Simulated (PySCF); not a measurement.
A PySCF script (with the pyscf-properties extension) for the NMR shieldings of SMILES FC(F)(Cl)CCC[SiH3], C4H9ClF2Si, on a GFN2-xTB geometry:

```python
import basis_set_exchange as bse
import numpy as np
from pyscf import gto, dft
from pyscf.prop import nmr

atoms = """
F    -3.705441   -0.464801    0.278054
C    -2.550383    0.109885    0.673929
F    -2.442168   -0.172649    1.986511
Cl   -2.744836    1.879949    0.509286
C    -1.373022   -0.422858   -0.114832
C    -0.043376    0.168139    0.356869
C     1.133952   -0.433220   -0.401253
Si    2.811720    0.269977    0.165837
H    -1.369696   -1.508720    0.015630
H    -1.544817   -0.201042   -1.169415
H     0.069817   -0.023030    1.425751
H    -0.061289    1.249207    0.211234
H     1.126066   -1.516705   -0.269867
H     0.999484   -0.252648   -1.469202
H     2.827259    1.715465   -0.063835
H     3.871072   -0.375467   -0.610015
H     2.988661   -0.009452    1.591478
"""
names = dict.fromkeys(["F", "C", "Cl", "Si", "H"], "pcSseg-1")
basis = {el: gto.basis.parse(bse.get_basis(n, elements=[el], fmt="nwchem")) for el, n in names.items()}
mol = gto.M(atom=atoms, basis=basis, charge=0, verbose=0)
mf = dft.RKS(mol, xc="PBE0")
mf.grids.level = 2
mf.grids.alignment = dft.numint.BLKSIZE   # the property module wants whole blocks of grid points
mf.conv_tol = 1e-9
mf.kernel()

calc = nmr.RKS(mf)   # GIAO
C = mf.mo_coeff
Co = C[:, mf.mo_occ > 0]
resp = mf.gen_response(singlet=True, hermi=2)
def vind(x):   # induced exchange potential for any number of trial vectors
    d = np.einsum("pi,xij,qj->xpq", C, 2 * x.reshape(-1, C.shape[1], Co.shape[1]), Co, optimize=True)
    return np.einsum("xpq,pi,qj->xij", resp(d - d.transpose(0, 2, 1)), C, Co, optimize=True).ravel()
mo1, _ = nmr.rhf.solve_mo1(calc, with_cphf=vind)
sigma = calc.kernel(mo1)
for i, s in enumerate(sigma):   # ppm
    w = np.linalg.eigvalsh((s + s.T) / 2)
    print("%2d %-2s iso %8.1f  s11 %8.1f  s22 %8.1f  s33 %8.1f" % (i, mol.atom_pure_symbol(i), w.mean(), *w))
```

Question: What are the results?

Answer: 
```
 0 F  iso    228.2  s11    143.3  s22    240.3  s33    300.9
 1 C  iso     43.8  s11     36.3  s22     44.4  s33     50.8
 2 F  iso    239.3  s11    154.8  s22    243.9  s33    319.3
 3 Cl iso    617.0  s11    336.6  s22    481.7  s33   1032.8
 4 C  iso    136.5  s11    113.7  s22    130.4  s33    165.5
 5 C  iso    161.2  s11    147.3  s22    161.4  s33    175.0
 6 C  iso    176.1  s11    166.8  s22    169.8  s33    191.8
 7 Si iso    419.1  s11    392.3  s22    399.1  s33    465.9
 8 H  iso     29.5  s11     25.1  s22     30.3  s33     33.2
 9 H  iso     29.6  s11     25.7  s22     30.3  s33     32.7
10 H  iso     30.1  s11     24.1  s22     32.4  s33     33.9
11 H  iso     29.9  s11     23.5  s22     31.8  s33     34.5
12 H  iso     31.1  s11     25.8  s22     30.4  s33     37.0
13 H  iso     31.1  s11     25.9  s22     30.4  s33     36.9
14 H  iso     27.9  s11     24.4  s22     26.4  s33     32.8
15 H  iso     27.7  s11     24.2  s22     25.3  s33     33.7
16 H  iso     27.9  s11     24.4  s22     26.4  s33     32.9
```

These numbers come from an equivalent density-fitted implementation of the same equations, which agrees with the script to about 0.01 ppm for H and up to a few tenths of a ppm for heavy atoms, so last digits may differ.

Question: Turn these shieldings into chemical shifts. Scale: 19F (170.95 ppm) against CFCl3; 13C (186.93 ppm), 29Si (349.16 ppm), 1H (31.72 ppm) against TMS; 35Cl (949.78 ppm) vs HCl (reference shieldings calculated alike).

Answer: Averaging equivalent atoms: F 0/2: -62.8; C 1: 143.1; C 4: 50.4; C 5: 25.7; C 6: 10.8; Cl 3: 333; Si 7: -70.0; H 14/15/16: 3.90; H 8/9: 2.17; H 10/11: 1.70; H 12/13: 0.64 ppm. Unscaled 19F shifts against computed CFCl3 carry errors that often reach 10 to 50 ppm.

Size and cost of the density-fitted run: 195 basis functions, 37 s wall time on 1 thread of an Arm Neoverse V1, shared host; peak memory 0.85 GiB.
